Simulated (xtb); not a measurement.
Relaxation of [Cl6HOSi2]+ (intended: SMILES Cl[Si](Cl)(Cl)[OH+][Si](Cl)(Cl)Cl; reference geometry (rough xTB geometry)). Method: GFN2-xTB in xtb.

```bash
xtb start.xyz --gfn 2 --chrg 1 --uhf 0 --ohess vtight --cycles 600 --iterations 500
```

```xyz
10

Cl    -0.817876     0.823675    -2.715609
Si    -0.572009     1.389828    -0.836620
Cl     0.584759     2.969817    -0.538647
Cl    -2.151002     1.220194     0.325336
O      0.528377     0.046119    -0.185195
Si     0.274255    -1.404763     0.953946
Cl    -1.163894    -2.399405     0.040336
Cl    -0.199793    -0.535777     2.658460
Cl     2.093466    -2.190976     0.851454
H      1.423597     0.081165    -0.553436
```

Output:

```
   -------------------------------------------------
          |                Calculation Setup                |
           -------------------------------------------------

          program call               : xtb start.xyz --gfn 2 --chrg 1 --uhf 0 --ohess vtight --cycles 600 --iterations 500
          coordinate file            : start.xyz


           -------------------------------------------------
          |                 G F N 2 - x T B                 |
           -------------------------------------------------

        Reference                      10.1021/acs.jctc.8b01176
      * Hamiltonian:
        H0-scaling (s, p, d)           1.850000    2.230000    2.230000
        zeta-weighting                 0.500000
      * Dispersion:
        s8                             2.700000
        a1                             0.520000
        a2                             5.000000
        s9                             5.000000
      * Repulsion:
        kExp                           1.500000    1.000000
        rExp                           1.000000
      * Coulomb:
        alpha                          2.000000
        third order                    shell-resolved
        anisotropic                    true
        a3                             3.000000
        a5                             4.000000
        cn-shift                       1.200000
        cn-exp                         4.000000
        max-rad                        5.000000


          ...................................................
          :                      SETUP                      :
          :.................................................:
          :  # basis functions                  85          :
          :  # atomic orbitals                  77          :
          :  # shells                           27          :
          :  # electrons                        56          :
          :  max. iterations                   500          :
          :  Hamiltonian                  GFN2-xTB          :
          :  restarted?                      false          :
          :  GBSA solvation                  false          :
          :  PC potential                    false          :
          :  electronic temp.          300.0000000     K    :
          :  accuracy                    1.0000000          :
          :  -> integral cutoff          0.2500000E+02      :
          :  -> integral neglect         0.1000000E-07      :
          :  -> SCF convergence          0.1000000E-05 Eh   :
          :  -> wf. convergence          0.1000000E-03 e    :
          :  Broyden damping             0.4000000          :
          :  net charge                          1          :
          :  unpaired electrons                  0          :
          ...................................................

 iter      E             dE          RMSdq      gap      omega  full diag
   1    -35.1306671 -0.351307E+02  0.837E+00    6.97       0.0  T
   2    -35.2342290 -0.103562E+00  0.698E+00    5.42       1.0  T
   3    -35.2574103 -0.231813E-01  0.370E+00    6.11       1.0  T
   4    -35.2302748  0.271355E-01  0.275E+00    5.07       1.0  T
   5    -35.2377185 -0.744376E-02  0.192E+00    6.39       1.0  T
   6    -35.2698528 -0.321343E-01  0.813E-01    6.03       1.0  T
   7    -35.2745135 -0.466069E-02  0.391E-01    5.89       1.0  T
   8    -35.2759190 -0.140552E-02  0.707E-02    5.79       1.0  T
   9    -35.2759502 -0.312008E-04  0.389E-02    5.78       1.0  T
  10    -35.2759571 -0.687999E-05  0.174E-02    5.77       1.8  T
  11    -35.2759579 -0.757763E-06  0.120E-02    5.77       2.6  T
  12    -35.2759568  0.108731E-05  0.157E-02    5.78       2.0  T
  13    -35.2759587 -0.197865E-05  0.570E-03    5.77       5.6  T
  14    -35.2759588 -0.460944E-07  0.440E-03    5.77       7.2  T
  15    -35.2759589 -0.122782E-06  0.244E-03    5.77      12.9  T
  16    -35.2759589 -0.550146E-08  0.223E-03    5.77      14.1  T
  17    -35.2759589 -0.266360E-07  0.130E-03    5.77      24.3  T
  18    -35.2759590 -0.141463E-07  0.402E-04    5.77      78.7  T
  19    -35.2759590 -0.117893E-08  0.184E-04    5.77     171.4  T

   *** convergence criteria satisfied after 19 iterations ***

         #    Occupation            Energy/Eh            Energy/eV
      -------------------------------------------------------------
         1        2.0000           -1.2376850             -33.6791
       ...           ...                  ...                  ...
        22        2.0000           -0.6087957             -16.5662
        23        2.0000           -0.6059615             -16.4891
        24        2.0000           -0.6039040             -16.4331
        25        2.0000           -0.6032213             -16.4145
        26        2.0000           -0.6025051             -16.3950
        27        2.0000           -0.5981395             -16.2762
        28        2.0000           -0.5970159             -16.2456 (HOMO)
[...]
                 x           y           z       tot (Debye)
 q only:        0.182       0.026      -0.026
   full:        0.213       0.032      -0.029       0.553
molecular quadrupole (traceless):
                xx          xy          yy          xz          yz          zz
 q only:       -1.961      -2.277       3.586       1.474      -6.957      -1.625
  q+dip:       -2.504      -2.777       4.760       1.595      -7.055      -2.256
   full:       -3.307      -3.694       6.335       2.115      -9.393      -3.028

           -------------------------------------------------
          |                Geometry Summary                 |
           -------------------------------------------------

      molecular mass/u    :      285.8959686
Molecule has no symmetry elements
It seems to be the C1 point group
   center of mass at/Å    :       -0.2074582      -0.0413675       0.0339243
  moments of inertia/u·Å² :        0.7617150E+03   0.1489083E+04   0.1526362E+04
rotational constants/cm⁻¹ :        0.2213115E-01   0.1132081E-01   0.1104432E-01

 * 7 selected distances

     #   Z          #   Z                                           value/Å
     1  17 Cl       2  14 Si                                      1.9750266
     2  14 Si       3  17 Cl                                      1.9818327
     2  14 Si       4  17 Cl                                      1.9706895
     6  14 Si       7  17 Cl                                      1.9706929
     6  14 Si       8  17 Cl                                      1.9738695
     6  14 Si       9  17 Cl                                      1.9823739 (max)
     5   8 O       10   1 H                                       0.9686582 (min)

 * 2 distinct bonds (by element types)

   Z      Z             #   av. dist./Å        max./Å        min./Å
   1 H    8 O           1     0.9686582     0.9686582     0.9686582
  14 Si  17 Cl          6     1.9757475     1.9823739     1.9706895

           -------------------------------------------------
          |               Frequency Printout                |
           -------------------------------------------------
 projected vibrational frequencies (cm⁻¹)
eigval :       -0.00    -0.00    -0.00    -0.00     0.00     0.00
eigval :        8.25    17.84    62.29    84.59    92.26    98.71
eigval :      125.62   138.46   139.14   156.05   169.60   207.11
eigval :      246.43   299.96   331.19   365.65   433.43   434.48
eigval :      590.76   600.85   619.20   620.76  1044.28  3390.99
 reduced masses (amu)
   1: 33.16   2: 33.72   3: 33.70   4: 34.88   5: 33.75   6: 33.34   7: 32.21   8: 34.64
   9: 34.44  10: 34.53  11: 35.23  12: 35.01  13: 32.23  14: 32.57  15: 33.34  16: 33.83
  17: 31.11  18: 16.04  19: 28.49  20: 20.61  21:  9.57  22: 20.43  23: 33.73  24: 31.40
  25: 30.37  26: 30.66  27: 30.35  28: 30.05  29:  2.41  30:  1.88
 IR intensities (km·mol⁻¹)
   1:  3.02   2:  1.37   3:  1.65   4:  0.32   5:  2.33   6:  2.32   7:  1.71   8:  0.44
   9:  1.26  10: 18.82  11:  0.03  12:  0.01  13: 16.72  14: 65.30  15: 20.66  16:  0.04
  17:191.97  18:  5.10  19:  1.44  20:192.36  21: 81.73  22: 27.95  23:  2.48  24:  6.30
  25: 14.53  26: 12.23  27: 95.72  28:118.11  29:328.22  30: 42.77
 Raman intensities (Ä⁴*amu⁻¹)
   1:  0.00   2:  0.00   3:  0.00   4:  0.00   5:  0.00   6:  0.00   7:  0.00   8:  0.00
   9:  0.00  10:  0.00  11:  0.00  12:  0.00  13:  0.00  14:  0.00  15:  0.00  16:  0.00
  17:  0.00  18:  0.00  19:  0.00  20:  0.00  21:  0.00  22:  0.00  23:  0.00  24:  0.00
  25:  0.00  26:  0.00  27:  0.00  28:  0.00  29:  0.00  30:  0.00
 output can be read by thermo (or use thermo option).
 writing <g98.out> molden fake output.
 recommended (thermochemical) frequency scaling factor: 1.0
           -------------------------------------------------
          |             Thermodynamic Functions             |
           -------------------------------------------------

c1  symmetry found (for desy threshold:  0.10E+00) used in thermo

          ...................................................
          :                      SETUP                      :
          :.................................................:
          :  # frequencies                          24      :
          :  # imaginary freq.                       0      :
          :  linear?                             false      :
          :  only rotor calc.                    false      :
          :  symmetry                               c1      :
          :  rotational number                       1      :
          :  scaling factor                  1.0000000      :
          :  rotor cutoff                   50.0000000 cm⁻¹ :
          :  imag. cutoff                  -20.0000000 cm⁻¹ :
          :.................................................:

    mode    ω/cm⁻¹     T·S(HO)/kcal·mol⁻¹    T·S(FR)/kcal·mol⁻¹   T·S(vib)
   ------------------------------------------------------------------------
       1      8.25    -2.50220 (  0.07%)    -1.58972 ( 99.93%)    -1.59040
       2     17.84    -2.04579 (  1.59%)    -1.36170 ( 98.41%)    -1.37260
       3     62.29    -1.30689 ( 70.66%)    -0.99139 ( 29.34%)    -1.21433
       4     84.59    -1.12746 ( 89.12%)    -0.90075 ( 10.88%)    -1.10279
       5     92.26    -1.07676 ( 92.06%)    -0.87502 (  7.94%)    -1.06074
       6     98.71    -1.03744 ( 93.82%)    -0.85501 (  6.18%)    -1.02618
       7    125.62    -0.89804 ( 97.55%)    -0.78361 (  2.45%)    -0.89524
       8    138.46    -0.84227 ( 98.33%)    -0.75478 (  1.67%)    -0.84081
       9    139.14    -0.83947 ( 98.36%)    -0.75332 (  1.64%)    -0.83806
      10    156.05    -0.77434 ( 98.96%)    -0.71936 (  1.04%)    -0.77377
      11    169.60    -0.72746 ( 99.25%)    -0.69469 (  0.75%)    -0.72722
      12    207.11    -0.61686 ( 99.66%)    -0.63550 (  0.34%)    -0.61692
      13    246.43    -0.52354 ( 99.83%)    -0.58401 (  0.17%)    -0.52364
      14    299.96    -0.42252 ( 99.92%)    -0.52578 (  0.08%)    -0.42260
   ------------------------------------------------------------------------

   temp. (K)  partition function   enthalpy   heat capacity  entropy
                                   cal/mol     cal/K/mol   cal/K/mol   J/K/mol
 298.15  VIB  0.600E+07             7244.041     34.384     49.491
         ROT  0.318E+07              888.752      2.981     32.734
         INT  0.191E+14             8132.794     37.365     82.225
         TR   0.468E+28             1481.254      4.968     42.830
         TOT                        9614.0476    42.3335   125.0551   523.2303

       T/K    H(0)-H(T)+PV         H(T)/Eh          T*S/Eh         G(T)/Eh
   ------------------------------------------------------------------------
    298.15    0.153210E-01    0.387358E-01    0.594177E-01   -0.206819E-01
   ------------------------------------------------------------------------

         :::::::::::::::::::::::::::::::::::::::::::::::::::::
         ::                  THERMODYNAMIC                  ::
         :::::::::::::::::::::::::::::::::::::::::::::::::::::
         :: total free energy         -35.220286453416 Eh   ::
         ::.................................................::
         :: total energy              -35.199604539768 Eh   ::
         :: zero point energy           0.023414816515 Eh   ::
         :: G(RRHO) w/o ZPVE           -0.044096730163 Eh   ::
         :: G(RRHO) contrib.           -0.020681913648 Eh   ::
         :::::::::::::::::::::::::::::::::::::::::::::::::::::

optimized geometry written to: xtbopt.xyz


           -------------------------------------------------
          | TOTAL ENERGY              -35.199604539768 Eh   |
          | TOTAL ENTHALPY            -35.160868763145 Eh   |
          | TOTAL FREE ENERGY         -35.220286453416 Eh   |
          | GRADIENT NORM               0.000321420206 Eh/α |
          | HOMO-LUMO GAP               5.784109220148 eV   |
           -------------------------------------------------
```

The relaxation converged to a minimum with the intended bonds: the final gradient norm is 0.00032 Eh/bohr and there are no imaginary frequencies.
